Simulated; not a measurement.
All-electron atom: Zn I in [Ne] 3s2 3p5.75 3d10 4s2 5s0.25 (fractional occupations, a model configuration). All-electron calculation, scalar-relativistic Kohn-Sham, Wu-Cohen GGA, spin-polarised, spherical densities, finite nucleus; open shells are filled with parallel spins first; Fermi nuclear charge, rms radius 3.9283 fm. Program: a radial shooting solver on a logarithmic mesh with Libxc functionals.

Unscreened Slater integrals over Kohn-Sham orbitals (eV). They are taken over the spin-up orbitals.

integral,value
"F0(5s,5s)",2.3301
"F0(5s,4s)",2.9886
"G0(5s,4s)",0.084143
"F0(5s,3d)",3.0782
"G2(5s,3d)",0.040724
"F0(5s,3p)",3.0870
"G1(5s,3p)",0.022961
"F0(4s,4s)",9.7894
"F0(4s,3d)",12.577
"G2(4s,3d)",1.3555
"F0(4s,3p)",12.823
"G1(4s,3p)",0.64125
"F0(3d,3d)",28.865
"F2(3d,3d)",13.078
"F4(3d,3d)",8.0864
"F0(3d,3p)",31.392
"F2(3d,3p)",14.618
"G1(3d,3p)",18.033
"G3(3d,3p)",10.906
"F0(3p,3p)",34.605
"F2(3p,3p)",17.245

Derived for the open shells (J is the average intra-shell exchange parameter used in DFT+U). 3p: J = F2/5 = 3.449 eV.

The calculation behind this needed 0.38 s of wall time on one thread (processor not recorded).
